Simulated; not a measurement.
## Molecular dynamics of AlH$_{6}$NO$_{2}$Si

Input file:

```yaml
crystal:
  periodic: [false, false, false]
  atoms:
    - { symbol: Al, position_ang: [-0.106015, -0.187607, -0.093355] }
    - { symbol: O, position_ang: [0.077536, -0.533625, 1.55234] }
    - { symbol: Si, position_ang: [-1.259498, -0.570107, 2.575903] }
    - { symbol: H, position_ang: [-2.240791, -1.56838, 2.185851] }
    - { symbol: H, position_ang: [-0.795816, -0.894131, 3.907821] }
    - { symbol: H, position_ang: [-1.955161, 0.704145, 2.639127] }
    - { symbol: O, position_ang: [1.282534, -0.16271, -1.084759] }
    - { symbol: H, position_ang: [2.05327, -0.382076, -0.448688] }
    - { symbol: "N", position_ang: [-1.641151, 0.14363, -0.821117] }
    - { symbol: H, position_ang: [-2.55827, 0.160571, -0.341019] }
    - { symbol: H, position_ang: [-1.782838, 0.357691, -1.824006] }
basis:
  gaussian: { orbitals: STO-3G }
hamiltonian:
  xc: b3lyp
  dispersion: d4
md:
  timestep: 3.0
  n_steps: 40
  ensemble: nvt_nose_hoover
  temperature: 300.0
  initial_velocities: maxwell_boltzmann
  seed: 484749
```

Launched with:

```bash
$ dft run input.yaml --threads 1 --pin off --max-ram 2048MiB --backend cpu --events-out ev --progress --plain --runs-dir out
```

It starts from a relaxed structure.

Output, in part (step lines, the closing report, with atoms numbered from 0):

```
md step     0: t =     0.00 fs  T =   300.0 K  F+E_penalty+E_count = -19912.05868816 eV  E_kin = 0.349002 eV  conserved = -19911.70968616 eV  (21 SCF iters)
[... lines left out ...]
Total energy: -19890.60108717 eV, -730.9661076197 hartree
Atom 0 at     0.111394    -0.353193     0.143894 Å, force     2.535933    -0.891302     4.045327 eV/Å
Atom 1 at     0.463627    -0.690853     1.852308 Å, force     1.085781     0.441888    -3.084586 eV/Å
Atom 2 at    -1.082713    -0.518066     2.489478 Å, force    -1.762879    -0.040221     1.794819 eV/Å
Atom 3 at    -1.975481    -1.566007     2.042199 Å, force    -0.016758    -0.051569    -0.068127 eV/Å
Atom 4 at    -0.934154    -0.615743     3.923087 Å, force    -0.026411     0.007421     0.019298 eV/Å
Atom 5 at    -1.702444     0.752454     2.175621 Å, force     0.034784     0.092677    -0.051867 eV/Å
Atom 6 at     0.410960    -0.095099    -1.546513 Å, force     1.044355     0.009438    -0.211136 eV/Å
Atom 7 at    15.387217    -1.290647    11.018781 Å, force    -0.001894     0.000190    -0.000994 eV/Å
Atom 8 at    -0.986405    -0.147515    -1.139282 Å, force    -2.894830     0.432700    -2.446732 eV/Å
Atom 9 at   -25.965090     5.499442     7.184184 Å, force     0.001072    -0.000193    -0.000180 eV/Å
Atom 10 at    -4.227382     4.048758   -17.178308 Å, force     0.000847    -0.001029     0.004179 eV/Å
Dipole moment:     1.363998    -0.788764     0.410331 e Å
```

The steps, from the saved trajectory:

```
time (fs)   T (K)  potential energy less start (eV)  conserved less start (meV/atom)
      0.0     300                             0.000                             0.00
      3.0     211                             0.209                             9.52
      6.0     237                             0.292                            19.92
      9.0     266                             0.921                            80.13
     12.0     258                             2.062                           182.95
     15.0     634                             1.727                           192.21
     18.0   19552                             7.233                          2724.60
     21.0   97231                            15.595                         13284.28
     24.0  153168                            29.367                         28285.35
     27.0  192206                            37.190                         45976.12
     30.0   90516                            29.983                         45706.87
     33.0   48539                            25.394                         45707.32
     36.0   26638                            25.571                         45722.56
     39.0   15466                            26.053                         45723.93
     42.0    9587                            26.293                         45724.66
     45.0    6387                            26.227                         45724.10
     48.0    4611                            25.929                         45724.60
     51.0    3674                            25.376                         45724.76
     54.0    3278                            24.554                         45725.35
     57.0    3232                            23.438                         45722.93
     60.0    3121                            22.393                         45713.14
     63.0    2233                            22.489                         45705.76
     66.0    1235                            23.375                         45728.64
     69.0    1523                            22.383                         45705.76
     72.0    1495                            22.010                         45707.16
     75.0     963                            22.343                         45710.95
     78.0     566                            22.626                         45712.44
     81.0     495                            22.576                         45712.23
     84.0     657                            22.238                         45710.92
     87.0     841                            21.828                         45708.76
     90.0     839                            21.630                         45707.35
     93.0     641                            21.719                         45708.91
     96.0     500                            21.774                         45709.83
     99.0     500                            21.650                         45707.77
    102.0     462                            21.598                         45707.73
    105.0     398                            21.601                         45708.67
    108.0     414                            21.501                         45708.10
    111.0     454                            21.363                         45707.06
    114.0     415                            21.327                         45706.64
    117.0     297                            21.410                         45707.35
    120.0     226                            21.458                         45708.23
```

All steps were run. The conserved energy changed by up to 46000 meV per atom, so the integration failed: the time step of 3 fs is too long for the fastest motions that this run met, and the later frames carry no physical meaning.

Parted: O7–H8 1.02 → 19.59 Å, N9–H10 1.04 → 26.93 Å, N9–H11 1.04 → 16.89 Å. Joined: Al1–Si3 2.93 → 2.64 Å, O7–N9 2.95 → 1.46 Å. It ends as AlH3NO2Si + H + H + H. Pairs count as bonded within 1.25 times the sum of covalent radii (0.12 Å more for H–H).

Last frame:

```xyz
11
Properties=species:S:1:pos:R:3
Al 0.111 -0.353 0.144
O 0.464 -0.691 1.852
Si -1.083 -0.518 2.490
H -1.976 -1.566 2.042
H -0.934 -0.616 3.923
H -1.702 0.752 2.176
O 0.411 -0.095 -1.546
H 15.387 -1.291 11.019
N -0.986 -0.147 -1.139
H -25.965 5.499 7.184
H -4.227 4.049 -17.178
```

The run took 84 s on 1 thread of Intel(R) Xeon(R) 6975P-C (Granite Rapids) (shared host), peak memory 0.12 GiB.
